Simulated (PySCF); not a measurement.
The multiplicity was assumed; other spin states weren't computed. The geometry has D9h symmetry (within 0.05 Å) and had no frequency check at the DFT level, so a distortion to lower symmetry isn't ruled out.

```xyz
18

B      3.6342    -0.0049    -0.0042
N      3.6166     1.3107    -0.0051
B      2.7875     2.3323    -0.0048
N      1.9282     3.3286    -0.0043
B      0.6364     3.5780    -0.0034
N     -0.6623     3.7887    -0.0024
B     -1.8123     3.1496    -0.0003
N     -2.9427     2.4763     0.0019
B     -3.4130     1.2475     0.0031
N     -3.8464     0.0053     0.0044
B     -3.4169    -1.2384     0.0050
N     -2.9503    -2.4685     0.0056
B     -1.8218    -3.1449     0.0044
N     -0.6735    -3.7873     0.0033
B      0.6257    -3.5797     0.0016
N      1.9181    -3.3335    -0.0001
B      2.7802    -2.3396    -0.0016
N      3.6122    -1.3204    -0.0032
```

Charge 0, multiplicity 1.

Give the Mulliken and meta-Löwdin atomic charges from PySCF with ωB97X-D3(BJ)/def2-SVP // PBE0-D3(BJ)/def2-SVP.


```tsv
atom	Mulliken (e)	meta-Löwdin (e)
B1	0.03	0.39
N2	-0.03	-0.39
B3	0.03	0.39
N4	-0.03	-0.39
B5	0.03	0.39
N6	-0.03	-0.39
B7	0.03	0.39
N8	-0.03	-0.39
B9	0.03	0.39
N10	-0.03	-0.39
B11	0.03	0.39
N12	-0.03	-0.39
B13	0.03	0.39
N14	-0.03	-0.39
B15	0.03	0.39
N16	-0.03	-0.39
B17	0.03	0.39
N18	-0.03	-0.39
```
